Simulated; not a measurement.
Gas-phase electronic energies from the program, PBE0-D4/def2-TZVP geometries. CCSD(T)/CBS adds triple-zeta CCSD(T) − MP2 to the extrapolated MP2 energy (def2 sets, frozen cores). This one scheme is used for every species. def2 core potentials past Kr. For Br, Sb outer-core shells are correlated without core-valence functions, which leaves a few kJ/mol of doubt a bond. Scalar relativity is left out up to krypton. One conformer a species, not always the lowest.

Consider the redistribution: `[OH][SbH][Br]` + `OCBF` → `[OH][SbH2]` + `OCB(F)Br`.

`[OH][SbH][Br]`:

```xyz
5

O    -0.046    0.707   -1.079
Sb    0.190    0.354    0.830
Br    0.567   -2.136    0.747
H     0.793    0.883   -1.513
H    -1.504    0.193    1.015
```

`OCBF`:

Cartesian coordinates in Å:
```
O 0.137 1.554 0.195
C 0.570 0.212 0.219
B -0.449 -0.867 -0.243
F -1.660 -0.478 -0.627
H -0.774 1.576 -0.108
H 0.903 -0.058 1.235
H 1.478 0.101 -0.397
H -0.205 -2.040 -0.273
```

`[OH][SbH2]`:

```xyz
5

O    -0.020    0.052    1.207
Sb    0.384   -0.346   -0.683
H     0.576   -0.441    1.775
H    -1.258   -0.559   -1.123
H     0.320    1.294   -1.176
```

`OCB(F)Br`:

Z-matrix (Å, degrees):
```
C
B 1 1.560
O 1 1.404 2 118.1
H 1 1.102 2 106.7 3 124.3
H 1 1.102 2 106.7 3 -124.3
Br 2 1.924 1 121.4 3 -0.1
F 2 1.313 1 120.7 3 179.9
H 3 0.963 1 108.7 2 0.2
```

```
        species  CCSD(T)/def2-TZVPP energy (Eh)
`[OH][SbH][Br]`                     -2888.68350
         `OCBF`                      -240.13660
   `[OH][SbH2]`                      -316.52047
     `OCB(F)Br`                     -2812.29708
```

Question: Work out ΔE.

Answer: ΔE = (-316.52047) + (-2812.29708) − (-2888.68350) − (-240.13660) = 0.00255 Eh = +6.7 kJ/mol. CCSD(T)/CBS gives +19.5 kJ/mol.

Largest T1 diagnostic among the species: 0.014.

In def2-TZVPP, CCSD(T) changes the Hartree–Fock value by −21.2 kJ/mol (the triples alone add −1.9 kJ/mol) and MP2 changes it by −18.5 kJ/mol.

Wall-clock times of runs on species here (5 to 8 atoms): PBE0-D4/def2-TZVPP single point (4 runs), 1.1 to 2.9 s each on 2 to 4 threads; PBE0-D4/def2-TZVP relaxation (4 runs), 8.5 to 49 s each on 2 to 4 threads; CCSD(T)/def2-TZVPP single point (4 runs), 1.6 s to 2.2 min each on 2 to 4 threads, plus one NVIDIA H100 GPU for one of the runs; PBE0-D4/def2-TZVP vibrational analysis (2 runs), 27 to 70 s each on 2 threads. They ran on various AMD EPYC and Arm Neoverse processors. The hosts and some GPUs were shared with other jobs. The program was a development build.
